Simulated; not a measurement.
Reactions of CH$_{6}$BNOSi (`B[Si]1(O)CN1`).

Gas-phase electronic energies from the program, PBE0-D4/def2-TZVP geometries. CCSD(T)/CBS adds triple-zeta CCSD(T) − MP2 to the extrapolated MP2 energy (def2 sets, frozen cores). This one scheme is used for every species, atoms too. DFT in def2-TZVPP. No spin–orbit coupling; open shells (•) take unrestricted orbitals. Spin–orbit coupling would lower the free atoms: a little for B, C, O, Si. Bonds to Se are less sure, by a few kJ/mol each and by 10 to 20 or more in all where they break to atoms, as the def2 sets lack core-valence functions. Scalar relativity is left out up to krypton. One conformer a species, not always the lowest.

```tsv
reaction	ωB97X-V (kJ/mol)	PBE0-D4 (kJ/mol)	CCSD(T)/CBS(def2) (kJ/mol)
`B[Si]1(O)CN1` → B• + C• + 6 H• + N• + O• + Si•	4004	3988	3977
`B[Si]1(O)CN1` + H₂Se → `O[Si]1([SeH])CN1` + BH₃	-78	-74	-82
`B[Si]1(O)CN1` + `O[SiH](F)F` → `B[Si](O)(F)F` + `O[SiH]1CN1`	-1	5	2
`B[Si]1(O)CN1` + `N[SiH]1CN1` → `BN[SiH]1CN1` + `O[SiH]1CN1`	-163	-159	-165
`B[Si]1(O)CN1` → `C[SiH]1NB1O`	-231	-242	-233
```

Largest T1 diagnostic: 0.014, for `B[Si]1(O)CN1`.

Wall-clock times of runs on species here: PBE0-D4/def2-TZVP vibrational analysis (7 runs), 3.5 s to 2.2 min each. They ran on 2 to 4 threads of various AMD EPYC, Arm Neoverse and Intel Xeon processors (where recorded). Some shared hosts; development build.
